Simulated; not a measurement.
Consider the substitution at a C–O bond: `OC#C[SeH]` + CH₃SH → `CSC#C[SeH]` + H₂O.

Program: an electronic-structure code. Geometries: PBE0-D4/def2-TZVP. ΔE: electronic, gas phase. CCSD(T)/CBS is the MP2 limit (def2-TZVPP, def2-QZVPP) plus CCSD(T) − MP2 in def2-TZVPP, frozen cores. This one scheme is used for every species. DFT in def2-TZVPP. HSE06 is defined as in plane-wave codes. For Se outer-core shells are correlated without core-valence functions, which leaves a few kJ/mol of doubt a bond. Scalar relativity is left out up to krypton. One conformer a species, not always the lowest.

`OC#C[SeH]`:

```xyz
6

O     0.348    0.181   -2.034
C     0.255    0.080   -0.743
C     0.167    0.080    0.458
Se    0.234    0.013    2.274
H     0.187   -0.674   -2.451
H    -1.190    0.321    2.496
```

CH₃SH:

Cartesian coordinates in Å:
```
C -0.430 0.041 -0.233
S 1.370 -0.056 -0.120
H -0.904 -0.867 0.140
H -0.663 0.142 -1.293
H -0.818 0.913 0.292
H 1.445 -0.173 1.214
```

`CSC#C[SeH]`:

```xyz
9

C     1.300    1.442    0.400
S     1.594   -0.233   -0.218
C     0.067   -0.885   -0.176
C    -1.025   -1.418   -0.192
Se   -2.610   -2.269   -0.011
H     0.901    1.408    1.413
H     0.621    1.977   -0.261
H     2.272    1.936    0.406
H    -3.119   -1.958   -1.361
```

H₂O:

Cartesian coordinates in Å:
```
O 0.225 -0.156 0.277
H 0.426 -0.066 -0.657
H -0.651 0.222 0.380
```

| level | ΔE (kJ/mol) |
| --- | --- |
| HSE06-D4 | -76.0 |
| revPBE | -74.4 |

Task: What does CCSD(T)/CBS give? (An estimate is asked.)

Result: the program gave: -84.7 kJ/mol. The listed levels differ from it by 8.7, 10.3 kJ/mol.

Largest T1 diagnostic among the species: 0.012.

From BLYP to BHLYP (50 % exact exchange), in def2-TZVPP and without D4, ΔE moves by +5.4 kJ/mol. The D4 term adds −6.9 kJ/mol with B3LYP and −3.9 kJ/mol with PBE0; it sums over pairs of atoms, weighted by their polarisabilities, and B3LYP, whose exchange is more repulsive, gets the larger term. Leaving LDA and LC-ωPBE aside and taking each functional with its dispersion term where it has one, the values, not all of them listed here, spread over 15.1 kJ/mol, from revPBE-D4 to ωB97X-V. LDA lies +4.2 kJ/mol from PBE without D4.

B3LYP here is the variant with VWN-RPA as its local correlation; programs differ in this.

CCSD(T)/CBS has its own doubt, a few kJ/mol and more with outer-core shells, so smaller differences from it don't rank the levels.

Wall times of runs on species here (3 to 9 atoms): revPBE-D4/def2-TZVPP single point (4 runs), 0.2 to 2.1 s each; PBE0-D4/def2-TZVPP single point (4 runs), 0.2 to 3.3 s each; wB97X-V/def2-TZVPP single point (4 runs), 0.5 to 8 s each; CCSD(T)/def2-QZVPP single point (2 runs), 1.4 to 14 s each; MP2/def2-QZVPP single point (2 runs), 12 to 23 s each; PBE0-D4/def2-TZVP vibrational analysis (4 runs), 0.8 s to 2.4 min each. They ran on 2 to 4 threads of AMD EPYC 7B13 or Intel Xeon 6975P-C (where recorded). Some hosts were shared, and the program was a development build.
